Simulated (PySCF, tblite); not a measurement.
Species: C7H8BFO.
Geometry (GFN2-xTB, Å), atoms numbered from 1 in this order:
```
atom  x, y, z in Å
C1     3.7755   -0.6085   -0.4430
C2     2.8872    0.1819   -0.2426
B3     1.7712    1.1607    0.0026
C4     0.3153    0.6785   -0.0481
C5    -0.7105    1.5109    0.2303
O6    -2.0179    1.2424    0.2045
C7    -2.3917   -0.0250   -0.3148
C8    -1.4177   -1.1188    0.1050
C9    -0.0307   -0.7470   -0.4116
F10   -0.0252   -0.9041   -1.7974
H11    4.5555   -1.2924   -0.6196
H12    2.0140    2.2819    0.2391
H13   -0.5370    2.5323    0.5438
H14   -2.4152    0.0367   -1.4106
H15   -3.4020   -0.2135    0.0555
H16   -1.7352   -2.0733   -0.3141
H17   -1.3804   -1.1973    1.1928
H18    0.7360   -1.4389   -0.0427
```

Jobs on this species (18 atoms, 72 electrons) with PySCF (density fitting) and tblite. Hardware of each: one thread, Arm Neoverse N1 (aarch64), no GPU (shared host). The host was shared with other jobs, so the times are rough.

| level and settings | work | basis functions | SCF cycles | wall time |
| --- | --- | --- | --- | --- |
| GFN2-xTB | L-BFGS relaxation | – | – | – |
| PBE0/pcSseg-1 | shieldings, ring-centre shieldings, charges and field gradients, density and orbital grids written | 210 | 15 | 92 s |
| GFN2-xTB | Hessian by finite differences | – | – | – |

Q: Fill in the missing figures.

A: 
